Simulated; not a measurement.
Two members of one family (Series MgMeX), computed with an electronic-structure code in the gas phase. Binding counts from free atoms in the multiplicity of their measured ground term, without zero-point energy. A dash marks a value that wasn't run or was left out as unsound. The structures are stationary points that may keep the symmetry of their start. Remarks come from the PBE and PBE0 runs and from stability tests at other levels; not every state was tested. HOMO above LUMO (over both spins in singlets and doublets, within one spin in higher multiplets; at PBE or PBE0), or a gap under 0.15 eV within one spin, warns that the state may not be the lowest or that an electron is smeared out.

First: MgMe(vinyl) (singlet, charge 0, PBE-D4/def2-SVP geometry).

Cartesian coordinates in Å:
```
Mg -0.465 0.050 0.307
C -1.518 -0.987 1.807
H -0.876 -1.216 2.684
H -1.921 -1.955 1.441
H -2.382 -0.398 2.183
C 0.600 1.071 -1.188
C 1.756 0.605 -1.717
H 0.261 2.040 -1.611
H 2.222 -0.348 -1.399
H 2.322 1.140 -2.507
```

```json
{"level": "PBE-D4/def2-SVP", "HOMO (eV)": "-5.41", "LUMO (eV)": "-1.13", "gap (eV)": "4.28", "vertical IE (eV)": "–", "vertical triplet (eV)": "–", "binding per atom (eV)": "3.79"}
{"level": "PBE-D4/def2-TZVP", "HOMO (eV)": "-5.45", "LUMO (eV)": "-1.24", "gap (eV)": "4.22", "vertical IE (eV)": "8.27", "vertical triplet (eV)": "3.92", "binding per atom (eV)": "3.76"}
{"level": "r2SCAN-D4/def2-TZVP", "HOMO (eV)": "-5.67", "LUMO (eV)": "-0.99", "gap (eV)": "4.68", "vertical IE (eV)": "8.32", "vertical triplet (eV)": "3.80", "binding per atom (eV)": "3.71"}
{"level": "CAM-B3LYP-D4/def2-TZVP", "HOMO (eV)": "-8.00", "LUMO (eV)": "0.11", "gap (eV)": "8.11", "vertical IE (eV)": "–", "vertical triplet (eV)": "–", "binding per atom (eV)": "3.70"}
{"level": "ωB97X-V/def2-TZVP", "HOMO (eV)": "-8.98", "LUMO (eV)": "0.96", "gap (eV)": "9.94", "vertical IE (eV)": "–", "vertical triplet (eV)": "–", "binding per atom (eV)": "3.69"}
```

Second: MgMe(SMe) (singlet, charge 0, PBE-D4/def2-SVP geometry).

```xyz
10

Mg    0.1886   -0.4844   -0.7408
C    -1.4075   -1.1939   -1.9030
H    -1.9753   -0.3635   -2.3724
H    -2.1255   -1.7860   -1.2971
H    -1.0477   -1.8522   -2.7223
S     2.0012    0.2975    0.5024
C     1.1976    1.1963    1.9044
H     0.4276    1.9200    1.5701
H     1.9930    1.7682    2.4207
H     0.7481    0.4980    2.6381
```

Question: What does the change do? Estimate second minus first.

Answer: 
| level | Δ HOMO (eV) | Δ LUMO (eV) | Δ gap (eV) | Δ vertical IE (eV) | Δ vertical triplet (eV) | Δ binding per atom (eV) |
| --- | --- | --- | --- | --- | --- | --- |
| PBE-D4/def2-SVP | 0.37 | -0.31 | -0.67 | – | – | -0.28 |
| PBE-D4/def2-TZVP | 0.30 | -0.36 | -0.65 | -0.07 | -0.22 | -0.27 |
| r2SCAN-D4/def2-TZVP | 0.27 | -0.21 | -0.48 | -0.05 | 0.07 | -0.25 |
| CAM-B3LYP-D4/def2-TZVP | 0.38 | -0.31 | -0.69 | – | – | -0.26 |
| ωB97X-V/def2-TZVP | 0.33 | -0.28 | -0.61 | – | – | -0.24 |

Remarks: gap within one spin near zero at PBE or PBE0 (+1 doublet), gap within one spin near zero at PBE or PBE0 (triplet).

Time and hardware: 22 timed runs behind this (inputs of 10 atoms) took 0.6 to 43 s of wall time each (median 5.2 s), on 4 threads of Arm Neoverse V1 or Intel Xeon at 2.5 GHz. For example: PBE-D4/def2-SVP single point (2 runs), 0.6 to 3.2 s each; CAM-B3LYP-D4/def2-TZVP single point (2 runs), 1.4 to 7.5 s each; PBE-D4/def2-TZVP single point (6 runs), 1.1 to 6 s each; r2SCAN-D4/def2-TZVP single point (6 runs), 2.1 to 12 s each; wB97X-V/def2-TZVP single point (2 runs), 4.1 to 16 s each; PBE-D4/def2-SVP relaxation (2 runs), 3.5 to 43 s each. Launch command: `dft run in.yaml --threads 4 --pin off --events-out ev --progress --plain --max-ram 3916MiB`. Each time covers all that its run computed. The hosts were shared with other jobs. The program was a development build.
